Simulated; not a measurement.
The gradient vanishes at this geometry of C2H4OSi (point group Cs).

```xyz
8

C     -0.4065     0.1361     1.2479
C     -1.0517     0.2312    -0.0683
O     -0.0740    -0.0257    -1.1519
Si     1.0867    -0.2388     0.0726
H     -1.5222     1.2345    -0.1830
H     -1.9039    -0.4844    -0.1198
H      2.2007     0.7652     0.0576
H      1.6710    -1.6182     0.1449
```
Charge 0, spin multiplicity 1.

### Question
A frequency calculation with PBE/def2-TZVP, restricted follows. What does it show?

### Answer
First-order saddle, 203i cm⁻¹. Vibrational wavenumbers (cm⁻¹): 203i, 157, 479, 577, 632, 662 (the lowest ones). The lowest imaginary mode moves mainly H6, H5. Stepping along it and relaxing lowers the energy by 81.5 kcal/mol: it rearranges (lost C2–H6; formed C1–H6), and the point group is then Cs (minimum). Another start of this set ends 2.08 kcal/mol lower than the final point (bonds 1 C–C, 3 C–H, 1 C–Si, 1 H–O, 1 O–Si; Cs).
